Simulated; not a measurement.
The numbers below are computed, except where a source is named.
Ionisation of Db+, [Rn] 5f14 6d2 7s2, to Db2+, [Rn] 5f14 6d2 7s1, under several functionals. Dirac Kohn-Sham, spin-unpolarised, spherical densities, point nucleus; open shells fill j = l - 1/2 first; a radial shooting solver on a logarithmic mesh with Libxc functionals.

[
 {"functional": "revPBE", "E(Db+) (hartree)": "-39793.6142", "Exc (hartree)": "-619.0884", "IE (eV)": "16.725", "-e(HOMO) (eV)": "11.079", "<r> HOMO (bohr)": "2.218", "IE error (eV)": "+2.725"},
 {"functional": "LDA (Slater exchange, Perdew-Wang correlation)", "E(Db+) (hartree)": "-39773.4190", "Exc (hartree)": "-598.7145", "IE (eV)": "17.150", "-e(HOMO) (eV)": "11.458", "<r> HOMO (bohr)": "2.210", "IE error (eV)": "+3.150"},
 {"functional": "HCTH/407", "E(Db+) (hartree)": "-39811.1851", "Exc (hartree)": "-637.1718", "IE (eV)": "16.826", "-e(HOMO) (eV)": "11.335", "<r> HOMO (bohr)": "2.198", "IE error (eV)": "+2.826"},
 {"functional": "LDA (Slater exchange, VWN5 correlation)", "E(Db+) (hartree)": "-39773.4622", "Exc (hartree)": "-598.7581", "IE (eV)": "17.150", "-e(HOMO) (eV)": "11.461", "<r> HOMO (bohr)": "2.209", "IE error (eV)": "+3.150"}
]

NIST Atomic Spectra Database: 14 eV (theoretical). Closest: revPBE. The Delta-SCF values span 0.43 eV, the total energies 37.77 hartree. The highest occupied level is 6d3/2. Spin polarisation and multiplet splitting are left out, so open shells lie too high by an amount that depends on their filling.

Beside tabulated values, note that spin-unpolarised runs miss the spin-polarisation part of the exchange energy of open shells.

Timing: 8 timed runs behind this took 0.22 to 0.23 s of wall time each (median 0.22 s), on one thread (processor not recorded).
